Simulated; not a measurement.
`[SiH3]C[AsH][SiH3]` + `[CH3][Zn][F]` → `[F][Zn][CH2][SiH3]` + `C[AsH][SiH3]`  (formal exchange of groups at the Si–C bond)

Calculated with an electronic-structure code (gas phase, PBE0-D4/def2-TZVP geometries, no zero-point term in ΔE). CCSD(T)/CBS is the MP2 limit (def2-TZVPP, def2-QZVPP) plus CCSD(T) − MP2 in def2-TZVPP, frozen cores. DFT in def2-TZVPP. For As outer-core shells are correlated without core-valence functions, which leaves a few kJ/mol of doubt a bond. Scalar relativity is left out up to krypton. One conformer a species, not always the lowest.

| level | ΔE (kJ/mol) |
| --- | --- |
| PBE | -5.7 |
| PBE0 | -7.1 |
| HF/def2-TZVPP | -11.3 |
| MP2/def2-QZVPP | -3.6 |

Q: What does CCSD(T)/CBS give? (Best estimate.)

A: The calculation gave: -4.5 kJ/mol. The listed levels differ from it by -1.2, -2.6, -6.8, 0.9 kJ/mol.

Largest T1 diagnostic among the species: 0.016.

The D4 term adds +3.7 kJ/mol with B3LYP and +2.2 kJ/mol with PBE0; it sums over pairs of atoms, weighted by their polarisabilities, and B3LYP, whose exchange is more repulsive, gets the larger term. In def2-TZVPP, CCSD(T) changes the Hartree–Fock value by +5.8 kJ/mol (the triples alone add +0.8 kJ/mol) and MP2 changes it by +7.2 kJ/mol.

B3LYP here is the variant with VWN-RPA as its local correlation; programs differ in this.

CCSD(T)/CBS has its own doubt, a few kJ/mol and more with outer-core shells, so smaller differences from it don't rank the levels.

Wall times of runs on species here (6 to 13 atoms): PBE0-D4/def2-TZVPP single point (4 runs), 0.75 to 6 s each; PBE0-D4/def2-TZVP relaxation (4 runs), 5.5 to 89 s each; PBE0-D4/def2-TZVP vibrational analysis (2 runs), 15 to 80 s each; CCSD(T)/def2-TZVPP single point (2 runs), 55 s to 6.6 min each. They ran on 4 threads of various Arm Neoverse and Intel Xeon processors. The hosts were shared, and the program was a development build.
